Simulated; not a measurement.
A geometry optimisation was started from the structure below. [Hf(OH)4]+ (intended: bonds 4 Hf–O, 4 H–O), every atom displaced at random, sigma 0.10 A.

```xyz
9

Hf     0.0173    -0.2696    -0.0662
O      1.5548    -0.5443    -1.1116
H      2.1828     0.2475    -1.0574
O      0.1946     0.1296     1.8284
H      0.4731     1.0078     1.9979
O     -0.7210     1.4907    -0.5660
H     -0.9578     1.4527    -1.5532
O     -1.3499    -1.6402    -0.2004
H     -1.3938    -1.8740     0.7286
```
Charge +1, spin multiplicity 2.

Problem. Where does a relaxation with PBE0/def2-TZVP with def2 ECPs, unrestricted take it?

Solution. After 14 energy evaluations the energy has fallen by 188.7 kJ/mol and all four OH groups remain bound to Hf through oxygen. Two of the oxygens draw closer together and the Hf–O–H angles open. Four Hf···H contacts, inside the distance cutoff at the start but not real bonds, lengthen: Hf1–H3 (2.44 → 2.81 Å), Hf1–H5 (2.47 → 2.83 Å), Hf1–H9 (2.28 → 2.83 Å), and likewise Hf1–H7. The end point (C2): minimum.

Final geometry:
```xyz
9

Hf    -0.1069    -0.1445     0.2844
O      1.2878    -0.1952    -1.1927
H      2.0614     0.3351    -1.4334
O      0.4394     0.5233     1.9554
H      0.6266     0.7722     2.8607
O     -0.4401     1.3401    -1.0617
H     -0.7834     1.3927    -1.9655
O     -1.2582    -1.6302     0.2227
H     -1.8263    -2.3932     0.3302
```

At the end point <S²> = 0.77. Spin–orbit coupling is left out, which matters for heavy atoms. The multiplicity was held at 2; other spin states were not compared, and one may lie lower. Bonds are judged by distance (1.2 times the sum of covalent radii, 1.32 for bridging hydrogen, 1.5 where pieces are held stiffly; atoms across a flat four-ring of two O, N, S or halogen bridges, and doubly bridged s-block atoms, are not joined).
